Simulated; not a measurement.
`[OH][AlH][SiH3]` + `C=CO[SiH2][SiH3]` → `C=C[O][AlH][OH]` + trisilane  (redistribution)

Isolated molecules relaxed with PBE0-D4/def2-TZVP; ΔE leaves out vibrations. CBS: MP2 limit from def2 TZ/QZ plus the TZ coupled-cluster correction, frozen cores. Functionals use def2-TZVPP. One conformer a species, not always the lowest.

```
             level  ΔE (kJ/mol)  difference from CCSD(T)/CBS
            PBE-D4        -68.9                          0.8
           PBE0-D4        -69.8                         -0.1
            B2PLYP        -69.4                          0.3
              PBE0        -69.0                          0.7
    MP2/def2-TZVPP        -73.1                         -3.4
SCS-MP2/def2-TZVPP        -69.0                          0.7
   CCSD/def2-TZVPP        -68.6                          1.1
SCS-MP2/def2-QZVPP        -69.4                          0.3
      HF/CBS(def2)        -63.3                          6.4
    CCSD/CBS(def2)        -68.9                          0.8
       CCSD(T)/CBS        -69.7                            0
```

Largest T1 diagnostic among the species: 0.014.

In def2-TZVPP, CCSD(T) changes the Hartree–Fock value by −6.1 kJ/mol (the triples alone add −0.8 kJ/mol) and MP2 changes it by −9.9 kJ/mol.

CCSD(T)/CBS has its own doubt, a few kJ/mol and more with outer-core shells, so smaller differences from it don't rank the levels.

Wall times of runs on species here (8 to 13 atoms): PBE-D4/def2-TZVPP single point (4 runs), 1.1 to 3.3 s each; MP2/def2-QZVPP single point (4 runs), 8.5 to 32 s each; PBE0-D4/def2-TZVP relaxation (4 runs), 7.5 to 73 s each; PBE0-D4/def2-TZVP vibrational analysis (3 runs), 52 s to 3.8 min each. They ran on 2 to 4 threads of Arm Neoverse V1 or Intel Xeon 6975P-C. The hosts were shared, so the times are rough. The program was a development build.
